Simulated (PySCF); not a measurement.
These compounds are isomers of formula C8H14N2.

A. `Cc1cnn(C(C)(C)C)c1`
B. `C=C/C(C)=N\N=C(/C)CC`
C. SMILES N(/N(CC#C)C)=C(/C)CC

Spectrum 1. $^{1}$H NMR (300 MHz, computed): δ 4.02 (d, 2H), 3.24 (s, 3H), 2.16 (s, 3H), 2.10 (q, 2H), 1.90 (t, 1H), 1.10 (t, 3H). $^{13}$C{$^{1}$H} NMR (computed): δ 136.0 (C), 85.5 (C), 81.9 (CH), 49.3 (CH3), 42.6 (CH2), 42.5 (CH2), 15.9 (CH3), 15.6 (CH3).

Spectrum 2. $^{1}$H NMR (300 MHz, computed): δ 7.36 (m, 1H), 7.32 (m, 1H), 2.30 (s, 3H), 1.53 (s, 9H). $^{13}$C{$^{1}$H} NMR (computed): δ 140.2 (CH), 128.4 (CH), 123.7 (C), 56.8 (C), 32.5 (CH3), 11.6 (CH3).

Spectrum 3. $^{1}$H NMR (300 MHz, computed): δ 6.48 (m, 1H), 5.58 (m, 1H), 5.53 (m, 1H), 2.36 (q, 2H), 2.14 (s, 3H), 1.68 (s, 3H), 1.18 (t, 3H). $^{13}$C{$^{1}$H} NMR (computed): δ 139.9 (C), 135.6 (C), 134.5 (CH), 123.7 (CH2), 38.3 (CH2), 22.0 (CH3), 16.8 (CH3), 15.4 (CH3).

PySCF 2.14.0 with density-fitted response routines calculation with structure optimised with GFN2-xTB and NMR shieldings at PBE0/pcSseg-1/GIAO; one conformer, no relativistic terms, one averaged value for each set of equivalent atoms, in vacuum.

Shifts are taken against calculated references (same method and geometry level): $^{1}$H (31.72 ppm) and $^{13}$C (186.93 ppm) against TMS. Where no couplings were computed, multiplicities follow the n + 1 count of equivalent neighbours, and m marks all less simple cases (inequivalent or close neighbours, rings, F or P nearby). Shifts are as computed. Against solution values, carbons near 30 ppm lie about +3 ppm off and those near 130 ppm about +5 ppm. Of 1211 compounds with measured shifts, 218 miss one by over three times the rms of a fit or turn the order of signals round; such compounds aren't used in these exercises.

Problem. Match each spectrum to its structure.

Solution. 1–C, 2–A, 3–B.

- Spectrum 1 (C): 8 $^{13}$C signals; δC 85.5 is an alkyne carbon; δC 81.9 is a terminal alkyne carbon.
- Spectrum 2 (A): 6 $^{13}$C signals; δC 140.2 is an aromatic CH next to a ring nitrogen; δC 56.8 is a fully substituted sp3 carbon bonded to N.
- Spectrum 3 (B): 8 $^{13}$C signals; δC 134.5 is an alkene CH; δC 123.7 is a terminal =CH2 carbon.

Run times: 3 timed runs behind this (PBE0/pcSseg-1 NMR shielding; inputs of 24 atoms) took 64 s to 1.7 min of wall time each, on one thread of Arm Neoverse V1 (where recorded). Some hosts were shared with other jobs.
